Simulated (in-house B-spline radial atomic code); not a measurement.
# The uranium ion U⁸⁺: [Xe] 4f14 5d10 6s2 6p4

All numbers are computed (Dirac-Kohn-Sham AM05, spherical fractional occupations; Fermi nucleus of rms radius 5.8571 fm) with a radial B-spline atomic code at the basis-set limit, not measured.

Z_r = [3n² - l(l+1)]/(2<r>); Z_e = n√(-2ε); the last column is Slater's effective charge. Values are occupation-weighted means over j. An effective charge above Z reflects the relativistic contraction of the inner shells.

```csv
shell,electrons,ε (eV),<r> (bohr),Z_r,Z_e,Slater
1s,2,-115680,0.01367,109.74,92.21,91.70
2s,2,-21697,0.05658,106.04,79.87,87.85
2p,6,-18404,0.0526,95.06,73.56,87.85
3s,2,-5559.9,0.1473,91.64,60.64,80.75
3p,6,-4628.5,0.1506,83.02,55.33,80.75
3d,10,-3672.4,0.1384,75.89,49.29,70.85
4s,2,-1497.3,0.3202,74.94,41.96,64.25
4p,6,-1188,0.3428,67.10,37.38,64.25
4d,10,-834.63,0.3582,58.63,31.33,52.85
4f,14,-481,0.3547,50.74,23.78,41.45
5s,2,-416.43,0.6655,56.35,27.66,34.35
5p,6,-318.4,0.7421,49.19,24.19,34.35
5d,10,-204.11,0.8662,39.83,19.37,20.85
6s,2,-143.41,1.364,39.58,19.48,14.95
6p,4,-114.42,1.561,33.95,17.40,14.95
```

The least bound orbital is 6p3/2 at -110.1 eV, and it is also the most diffuse (<r> = 1.608 bohr).

Spin-orbit splittings of the orbital energies (j = l + 1/2 above j = l - 1/2 when positive): 2p 3822 eV, 3p 880.5 eV, 3d 178.8 eV, 4p 230 eV, 4d 42.34 eV, 4f 11.05 eV, 5p 55.39 eV, 5d 8.468 eV, 6p 12.85 eV.

For the 1s electron the small component carries 12.7 % of the norm, the zero-frequency Breit interaction raises the level by 510.6 eV, self-energy by 349.8 eV, and vacuum polarisation lowers it by 87.14 eV.

Time and hardware: the calculation behind this took 2.3 s of wall time on one thread (processor not recorded).
